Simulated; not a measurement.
Isolated molecules relaxed with PBE0-D4/def2-TZVP; ΔE leaves out vibrations. CCSD(T)/CBS adds triple-zeta CCSD(T) − MP2 to the extrapolated MP2 energy (def2 sets, frozen cores). For Ge, Se outer-core shells are correlated without core-valence functions, which leaves a few kJ/mol of doubt a bond. Scalar relativity is left out up to krypton. One conformer a species, not always the lowest.

Reaction (redistribution): `CBNBN` + `[GeH3][CH]=[Se]` → `N[BH][GeH3]` + `CBNC=[Se]`

`CBNBN`:

Z-matrix (Å, degrees):
```
C
B 1 1.566
H 1 1.096 2 110.3
H 1 1.096 2 110.2 3 -115.8
H 1 1.094 2 114.4 3 122.2
N 2 1.407 1 122.7 3 -122.9
H 2 1.205 1 119.4 3 57.2
B 6 1.446 2 129.0 1 -179.9
H 6 1.010 2 116.3 1 0.0
N 8 1.394 6 122.4 2 -0.2
H 8 1.199 6 118.8 2 179.8
H 10 1.003 8 122.1 6 -179.9
H 10 1.006 8 123.4 6 -0.1
```

`[GeH3][CH]=[Se]`:

Cartesian coordinates in Å:
```
Ge 0.583 -0.595 -0.120
C -0.848 0.721 0.066
Se -0.781 2.124 1.111
H 1.769 -0.157 0.742
H 0.980 -0.692 -1.604
H 0.050 -1.967 0.329
H -1.752 0.566 -0.524
```

`N[BH][GeH3]`:

Z-matrix (Å, degrees):
```
Ge
B 1 2.064
H 1 1.542 2 112.0
H 1 1.546 2 112.0 3 -120.2
H 1 1.542 2 112.0 3 119.6
N 2 1.384 1 120.3 3 119.8
H 2 1.198 1 121.6 3 -60.2
H 6 1.008 2 123.0 1 -180.0
H 6 1.007 2 123.6 1 0.0
```

`CBNC=[Se]`:

```xyz
11

C     1.242    0.252   -0.936
B     0.733   -0.508    0.324
N    -0.593   -0.418    0.847
C    -1.628    0.316    0.373
Se   -3.250    0.377    1.074
H     0.536    0.917   -1.434
H     1.595   -0.480   -1.672
H     2.130    0.835   -0.669
H     1.461   -1.236    0.935
H    -0.836   -0.952    1.672
H    -1.388    0.896   -0.513
```

```json
{"species": "`CBNBN`", "MP2/def2-QZVPP energy (Eh)": "-201.87393"}
{"species": "`[GeH3][CH]=[Se]`", "MP2/def2-QZVPP energy (Eh)": "-4516.73407"}
{"species": "`N[BH][GeH3]`", "MP2/def2-QZVPP energy (Eh)": "-2158.97282"}
{"species": "`CBNC=[Se]`", "MP2/def2-QZVPP energy (Eh)": "-2559.60791"}
```

**Question.** Work out ΔE.

**Answer.** ΔE = (-2158.97282) + (-2559.60791) − (-201.87393) − (-4516.73407) = 0.02727 Eh = +71.6 kJ/mol. CCSD(T)/CBS gives +66.9 kJ/mol.

Largest T1 diagnostic among the species: 0.017.

From r2SCAN to r2SCAN0 (25 % exact exchange), in def2-TZVPP and without D4, ΔE moves by +3.7 kJ/mol. Leaving LDA and LC-ωPBE aside and taking each functional with its dispersion term where it has one, the values, not all of them listed here, spread over 20.7 kJ/mol, from revPBE-D4 to ωB97M-V. LDA lies −4.4 kJ/mol from PBE without D4.

Wall times of runs on species here (7 to 13 atoms): revPBE-D4/def2-TZVPP single point (4 runs), 0.85 to 6.5 s each; PBE0-D4/def2-TZVPP single point (4 runs), 1.1 to 4 s each; B97M-V/def2-TZVPP single point (4 runs), 3 to 22 s each; wB97M-V/def2-TZVPP single point (4 runs), 3.9 to 16 s each; MP2/def2-QZVPP single point (4 runs), 7.5 to 31 s each; CCSD(T)/def2-TZVPP single point (4 runs), 22 s to 3.7 min each. They ran on 2 to 4 threads of various AMD EPYC and Arm Neoverse processors (where recorded). Some hosts were shared, and the program was a development build.
